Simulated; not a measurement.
Input (B3LYP-D3(BJ)/def2-TZVP):

Input:
```yaml
crystal:
  periodic: [false, false, false]
  atoms:
    - {symbol: Al, position_ang: [-0.01894506, 0.10619393, -0.05429022]}
    - {symbol: O, position_ang: [-0.19200605, 1.35142751, -0.98862644]}
    - {symbol: Cl, position_ang: [0.20354872, -1.49450591, 1.14678700]}
basis:
  gaussian:
    orbitals: def2-TZVP
hamiltonian:
  xc: b3lyp
  dispersion: d3bj
relax: {f_tol: 0.002, max_steps: 150}
```

End of the output:

```
the calculation of the forces begins
reference -21170.35396698 eV, -777.9961585053 hartree; 19, 19 occupied and 86, 86 virtual orbitals, 673 factors
relax step   5: F+E_penalty+E_count = -21170.45831907 eV  Δ(F+E_penalty+E_count) = -1.124e-7 eV  max|allowed force component| = 5.088e-6 eV/Å  Δτ_max = 0.0000 Å  (19 SCF iters, accepted)
integrals: 0.03 GiB planned
673 factors; their error is unknown
mean field: 0.28 GiB planned
mean field evaluation 64: about -21170.3538 eV, gradient 2.1e-5 eV
mean field -21170.35375954 eV, -777.9961508818 hartree, gradient 1.0e-5 eV, S^2 0.000000; 1 other end points of the search recorded, 0 dependent functions left out
the calculation of the forces begins
reference -21170.35396698 eV, -777.9961585053 hartree; 19, 19 occupied and 86, 86 virtual orbitals, 673 factors
Total energy: -21170.45852652 eV, -778.0000009975 hartree
Atom 0 at    -0.019793     0.112356    -0.058908 Å, force     0.000001     0.000004    -0.000002 eV/Å
Atom 1 at    -0.196214     1.381668    -1.011320 Å, force    -0.000000    -0.000005     0.000003 eV/Å
Atom 2 at     0.208605    -1.530908     1.174098 Å, force    -0.000001     0.000001    -0.000001 eV/Å
Dipole moment:     0.090046    -0.647867     0.486119 e Å
```
